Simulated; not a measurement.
The numbers below are computed, except where a source is named.
Exchange energies: the exact (Fock) value of the Kohn-Sham orbitals and density-functional approximations, in hartree. Species: Se4+ [Ar] 3d10 4s2; Pb3+ [Xe] 4f14 5d10 6s1; Ar3+ [Ne] 3s2 3p3. Code: a radial shooting solver on a logarithmic mesh with Libxc functionals. Model: non-relativistic Kohn-Sham, LDA (Slater exchange, Perdew-Wang correlation), spin-polarised, spherical densities, point nucleus. Every spin shell is full or empty, so the densities are truly spherical. Functionals are evaluated on that one density, not self-consistently.

functional      Se4+      Pb3+      Ar3+
exact       -84.0133  -358.327  -28.9706
LDA          -79.305   -344.82   -26.720
B88          -84.170   -358.52   -28.969
PW86         -84.178   -356.85   -29.101
OPTX         -84.815   -365.22   -29.001
WC           -83.263   -356.08   -28.522
B86b         -84.175   -358.28   -28.991
G96          -84.381   -359.97   -29.002
TPSS         -84.036   -356.74   -29.025
revTPSS      -83.432   -355.08   -28.823
SCAN         -84.269   -358.49   -29.049
MS2          -83.739   -355.90   -28.987
Tao-Mo       -83.550   -355.31   -28.915

Cost: 3 timed runs behind this took 0.14 to 0.42 s of wall time each, on one thread (processor not recorded).
